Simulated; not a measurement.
Cost and result up the ladder for (Me2In-mu-NHMe)2 (C6H20In2N2) (30 atoms). Total charge 0; singlet. Geometry: PBE-D4/def2-SVP.

```xyz
30

In    0.3161   -1.3315   -1.0077
C    -0.0632   -1.1860   -3.1552
C     1.0665   -2.8811    0.3342
N    -1.4987   -0.4133    0.0026
C    -2.0837   -1.1457    1.1328
In   -0.4800    1.5632    0.4629
C    -1.1869    2.9777   -1.0459
C    -0.1901    1.6170    2.6258
N     1.3707    0.5942   -0.4279
C     2.5552    0.4805    0.4322
H    -0.4544   -0.1760   -3.3924
H    -0.8102   -1.9376   -3.4786
H     0.8663   -1.3488   -3.7359
H     0.4310   -3.7872    0.2884
H     2.1021   -3.1682    0.0654
H     1.0661   -2.5041    1.3764
H    -2.2273   -0.2552   -0.7079
H    -1.3112   -1.3195    1.9099
H    -2.9151   -0.5921    1.6265
H    -2.4793   -2.1467    0.8449
H    -1.1642    2.4940   -2.0434
H    -0.5428    3.8787   -1.0771
H    -2.2255    3.3010   -0.8349
H    -1.1591    1.7414    3.1482
H     0.2710    0.6676    2.9639
H     0.4735    2.4539    2.9189
H     1.6271    1.1028   -1.2860
H     2.9603    1.4692    0.7480
H     3.3899   -0.0795   -0.0485
H     2.2960   -0.0691    1.3604
```

The program on 2 threads of AMD EPYC 7R13 on a shared host and a share (18 GiB) of an NVIDIA H100 80GB HBM3. Times are rough, and most runs start from the orbitals of an earlier one. PBE0-D4/def2-TZVP serves as the yardstick here, not as an exact answer. Differences are given only for rows in sets of like size (and for xTB, whose basis is part of the method), since another set adds its own error. Binding counts from free atoms at the same level (In doublet, C triplet, N quartet, H doublet; other spins of the atoms weren't run), without zero-point energy or a counterpoise term.

In the def2 sets In takes a core potential, while STO-3G treats all electrons; there is no spin–orbit coupling. LC-ωPBE has ω = 0.4 bohr⁻¹. Correlated methods freeze 16 core orbitals; core or outer-core shells of In are correlated, in sets that lack core-valence functions. The rows differ in basis, and correlated rows in double-zeta sets carry the largest basis error. Single mean-field runs in def2-TZVP are fitted with def2-universal-jkfit.

Correlated methods converge slowly with the basis, most of all in double-zeta sets.

```
                            level  functions  wall time  binding energy per atom (eV)  difference from PBE0-D4/def2-TZVP (eV)
            LDA (SPW92)/def2-TZVP        468       15 s                          4.16                                    0.48
                        HF/STO-3G        114       16 s                          3.64                                       –
                PBE0-D4/def2-TZVP        468       17 s                          3.67                                    0.00
             r2SCANh-D4/def2-TZVP        468       18 s                          3.65                                   -0.02
   PBE-D4/def2-TZVP (with forces)        468       18 s                          3.72                                    0.05
                  PBE-D4/def2-SVP        264       18 s                          3.74                                       –
                 PBE0-D4/def2-SVP        264       19 s                          3.70                                       –
r2SCAN-D4/def2-TZVP (with forces)        468       19 s                          3.67                                   -0.01
                    MP2/def2-TZVP        468       20 s                          3.57                                   -0.11
                LC-ωPBE/def2-TZVP        468       22 s                          3.66                                   -0.02
                 CCSD(T)/def2-SVP        264       37 s                          3.51                                       –
```
